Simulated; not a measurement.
Question: All-electron atom: the einsteinium ion Es4+ in [Rn] 5f8 7p1 (not the ground configuration). Calculated with a radial shooting solver on a logarithmic mesh with Libxc functionals: scalar-relativistic Kohn-Sham, PBEsol, spin-polarised, spherical densities, finite nucleus; open shells are filled with parallel spins first (spin-orbit coupling, left out, can overturn this in heavy ions); Fermi nuclear charge, rms radius 5.85 fm (estimated from 0.836 A^(1/3) + 0.57 fm). Some entries of the table are withheld. Estimate them.

orbital,occ.,eigenvalue (eV),<r> (bohr)
1s up,1,-139001.7,0.01220
1s down,1,-139001.7,0.01220
2s up,1,-26798.71,0.05116
2s down,1,-26798.66,0.05116
2p up,3,-21658.74,0.04873
2p down,3,-21658.69,0.04873
3s up,1,-6966.185,0.1323
3s down,1,-6965.248,0.1323
3p up,3,-5563.078,0.1382
3p down,3,-5562.086,0.1382
3d up,5,-4478.452,0.1262
3d down,5,-4477.657,0.1262
4s up,1,-1890.876,0.2842
4s down,1,-1890.244,0.2842
4p up,3,-1433.737,0.3094
4p down,3,-1433.185,0.3094
4d up,5,-1020.819,0.3198
4d down,5,-1020.202,0.3197
4f up,7,-600.6677,0.3100
4f down,7,-599.7377,0.3099
5s up,1,-478.6507,0.5777
5s down,1,-475.7865,0.5765
5p up,3,-332.2713,0.6537
5p down,3,-328.6903,0.6522
5d up,5,-191.0756,0.7523
5d down,5,-186.9836,0.7509
6s up,1,-111.8002,1.226
6s down,1,-108.3363,1.236
6p up,3,-74.1257,1.485
6p down,3,-71.5924,1.502
5f up,7,-60.7189,1.015
5f down,1,-56.7005,1.028
7p up,1,(1),(2)
7p down,0,(3),(4)

Answer: 
(1) 7p up eigenvalue (eV): -28.3127
(2) 7p up <r> (bohr): 3.244
(3) 7p down eigenvalue (eV): -26.6256
(4) 7p down <r> (bohr): 3.227

Time and hardware: the calculation behind this took 0.35 s of wall time on one thread (processor not recorded).
